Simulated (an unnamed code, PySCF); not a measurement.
Ga(Cl)(Me)(OH) (CH₄ClGaO), SMILES [CH3][Ga]([OH])[Cl].

Coordinates come from a TPSSh-D3(BJ)/def2-SVP optimisation. The structure was generated by enumeration; whether it is a known compound was not checked. One conformer was computed; it need not be the lowest.

Vertical ionisation energy (IE) and electron affinity (EA) in eV. Rows of orbital energies are one-electron estimates. Where ΔSCF, EOM or ADC give a negative EA the extra electron is unbound and the value depends on the basis.

| level | IE | EA |
|---|---|---|
| −ε(HOMO), −ε(LUMO), r2SCAN/def2-TZVP (PySCF) | 7.57 | 1.13 |
| −ε(HOMO), −ε(LUMO), PBE/def2-TZVP (PySCF) | ___ | ___ |
| ΔSCF, PBE0/def2-SVPD (unnamed code), final states of multiplicity 2 and 2 | 10.90 | -0.39 |
| ΔSCF, PBE/def2-SVPD (unnamed code), final states of multiplicity 2 and 2 | 10.45 | -0.23 |

Q: Fill in the missing entries. (The exact figures need the calculation; the answer reports its results.)

A: 
- −ε(HOMO), −ε(LUMO), PBE/def2-TZVP (PySCF), IE: 7.22
- −ε(HOMO), −ε(LUMO), PBE/def2-TZVP (PySCF), EA: 1.40

Q: What vertical singlet–triplet gap does ΔSCF give with PBE0/def2-SVPD (unnamed code) and with PBE/def2-SVPD (unnamed code)? (An estimate is asked for; the answer gives what the named calculation found.)

A: 6.26 and 5.67 eV (triplet above singlet where positive).
